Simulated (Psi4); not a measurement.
C$_{2}$H$_{4}$NO, charge -1, singlet, at a GFN2-xTB geometry (a state made from the parent by changing its charge) (a gas-phase anion, which may not be bound at this level); CCSD(T)/STO-3G in Psi4 1.11.

Here is a job for Psi4.
```
memory 2 GB

molecule {
-1 1
C    -1.44487936   -0.18709527   -0.02399125
N    -0.22781840   -0.42226441   -0.76011972
C     0.86541682    0.00123629   -0.19983620
O     1.08476800    0.58714188    0.87877239
H    -2.13293405    0.43677800   -0.61660762
H    -1.95868284   -1.14153000    0.17227513
H    -1.26945368    0.31497233    0.93996707
H     1.75443052   -0.23635047   -0.86201101
}

set {
  basis sto-3g
}

energy('ccsd(t)')
print_variables()
```

Output, abridged:

```
   => Loading Basis Set <=

    Name: STO-3G
    Role: ORBITAL
    Keyword: BASIS

         ---------------------------------------------------------
                                   SCF
               by Justin Turney, Rob Parrish, Andy Simmonett
                          and Daniel G. A. Smith
                              RHF Reference
         ---------------------------------------------------------

  ==> Geometry <==

    Molecular point group: c1
    Full point group: C1

    Geometry (in Angstrom), charge = -1, multiplicity = 1:

       Center              X                  Y                   Z               Mass
    ------------   -----------------  -----------------  -----------------  -----------------
         C           -1.506437947041    -0.197726919676    -0.030138213490    12.000000000000
         N           -0.289376987041    -0.432896059676    -0.766266683490    14.003074004430
         C            0.803858232959    -0.009395359676    -0.205983163490    12.000000000000
         O            1.023209412959     0.576510230324     0.872625426510    15.994914619570
         H           -2.194492637041     0.426146350324    -0.622754583490     1.007825032230
         H           -2.020241427041    -1.152161649676     0.166128166510     1.007825032230
         H           -1.331012267041     0.304340680324     0.933820106510     1.007825032230
         H            1.692871932959    -0.246982119676    -0.868157973490     1.007825032230

  Running in c1 symmetry.

  Rotational constants: A =      0.71246  B =      0.21742  C =      0.17197 [cm^-1]
  Rotational constants: A =  21359.12652  B =   6518.16326  C =   5155.52587 [MHz]
  Nuclear repulsion =  113.361442780831979

  Charge       = -1
  Multiplicity = 1
  Electrons    = 32
  Nalpha       = 16
  Nbeta        = 16

  ==> Algorithm <==

  SCF Algorithm Type is PK.
  DIIS enabled.
  MOM disabled.
  Fractional occupation disabled.
  Guess Type is SAD.
  Energy threshold   = 1.00e-08
  Density threshold  = 1.00e-08
  Integral threshold = 1.00e-12

  ==> Primary Basis <==

  Basis Set: STO-3G
    Blend: STO-3G
    Number of shells: 16
    Number of basis functions: 24
    Number of Cartesian functions: 24
    Spherical Harmonics?: true
    Max angular momentum: 1

  ==> Integral Setup <==

  Using in-core PK algorithm.
   Calculation information:
      Number of atoms:                   8
      Number of AO shells:              16
      Number of primitives:             48
      Number of atomic orbitals:        24
      Number of basis functions:        24

      Integral cutoff                 1.00e-12
      Number of threads:                 1

  Performing in-core PK
  Using 90300 doubles for integral storage.
  We computed 8903 shell quartets total.
  Whereas there are 9316 unique shell quartets.

  ==> DiskJK: Disk-Based J/K Matrices <==

    J tasked:                  Yes
    K tasked:                  Yes
    wK tasked:                  No
    Schwarz Cutoff:          1E-12

  Minimum eigenvalue in the overlap matrix is 2.1391951057E-01.
  Reciprocal condition number of the overlap matrix is 9.2034532078E-02.
    Using symmetric orthogonalization.

  ==> Pre-Iterations <==

  SCF Guess: Superposition of Atomic Densities via on-the-fly atomic UHF (no occupation information).

   -------------------------
    Irrep   Nso     Nmo
   -------------------------
     A         24      24
   -------------------------
    Total      24      24
   -------------------------

  ==> Iterations <==

                        Total Energy        Delta E     RMS |[F,P]|

   @RHF iter SAD:  -201.90298472528212   -2.01903e+02   0.00000e+00
   @RHF iter   1:  -204.37317942943938   -2.47019e+00   1.84310e-02 DIIS/ADIIS
   @RHF iter   2:  -204.48685460048290   -1.13675e-01   7.58863e-03 DIIS/ADIIS
   @RHF iter   3:  -204.50527731694478   -1.84227e-02   1.31130e-03 DIIS/ADIIS
   @RHF iter   4:  -204.50618567754779   -9.08361e-04   5.91302e-04 DIIS/ADIIS
[...]
  @RHF Final Energy:  -204.50636371698232
    Total Energy =                       -204.5063637169823210
[...]
     3        -0.243064438128760    1.186e-02    0.012733    0.062637    0.062637    0.199324
     4        -0.243337058478943    2.907e-03    0.012982    0.064220    0.064220    0.201052
     5        -0.243379396930749    1.094e-03    0.013076    0.064861    0.064861    0.201939
     6        -0.243354628692218    2.632e-04    0.013090    0.064984    0.064984    0.202031
     7        -0.243352467778012    8.391e-05    0.013091    0.065010    0.065010    0.202050
     8        -0.243352970238541    3.101e-05    0.013092    0.065019    0.065019    0.202060
     9        -0.243352963586484    7.399e-06    0.013092    0.065020    0.065020    0.202062
    10        -0.243352864504589    2.148e-06    0.013092    0.065020    0.065020    0.202062
    11        -0.243352856505832    7.513e-07    0.013092    0.065020    0.065020    0.202062
    12        -0.243352821008358    2.248e-07    0.013092    0.065020    0.065020    0.202062
    13        -0.243352826733835    8.161e-08    0.013092    0.065020    0.065020    0.202062

    Iterations converged.

    Largest TIA Amplitudes:
             12   0         0.0625584290
             13   6         0.0170559276
             14   4         0.0149868278
              9   0        -0.0141352910
             14   2        -0.0108138501
             14   5        -0.0107041392
             14   7         0.0090009657
             12   3         0.0089008041
             14   6        -0.0079451947
             13   5         0.0068821660

    Largest TIjAb Amplitudes:
     15  15   0   0        -0.1417013162
     12  12   0   0        -0.0772868699
      9   9   3   3        -0.0584886688
     14  15   6   0        -0.0339012548
     15  14   0   6        -0.0339012548
      8   8   4   4        -0.0311643450
      7   7   1   1        -0.0301742274
      9   9   2   2        -0.0269812038
      9  10   3   2        -0.0269703796
     10   9   2   3        -0.0269703796

    SCF energy       (wfn)                    = -204.506363716982321
    Reference energy (file100)                = -204.506363716982207

    Opposite-spin MP2 correlation energy      =   -0.168450260231485
    Same-spin MP2 correlation energy          =   -0.038436056961405
    Singles MP2 correlation energy            =   -0.000000000000000
    MP2 correlation energy                    =   -0.206886317192890
      * MP2 total energy                      = -204.713250034175104

    Opposite-spin CCSD correlation energy     =   -0.209128037007137
    Same-spin CCSD correlation energy         =   -0.034224789726698
    Singles CCSD correlation energy           =    0.000000000000000
    CCSD correlation energy                   =   -0.243352826733835
      * CCSD total energy                     = -204.749716543716033

            **************************
            *                        *
            *        CCTRIPLES       *
            *                        *
            **************************

    Wave function   =    CCSD_T
    Reference wfn   =      RHF

    Nuclear Rep. energy (wfn)                =  113.361442780831979
    SCF energy          (wfn)                = -204.506363716982321
    Reference energy    (file100)            = -204.506363716982207
    CCSD energy         (file100)            =   -0.243352826733835
    Total CCSD energy   (file100)            = -204.749716543716033

    Number of ijk index combinations:              816
    Approx. words needed per explicit thread:            2048
    Number of threads for explicit ijk threading:    1

    MKL num_threads set to 1 for explicit threading.

    (T) energy                                =   -0.009794477794457
      * CCSD(T) total energy                  = -204.759511021510491

  Variable Map:
  ----------------------------------------------------------------------------
[...]
  Array Variable Map:
  ----------------------------------------------------------------------------
[...]
[...]
```
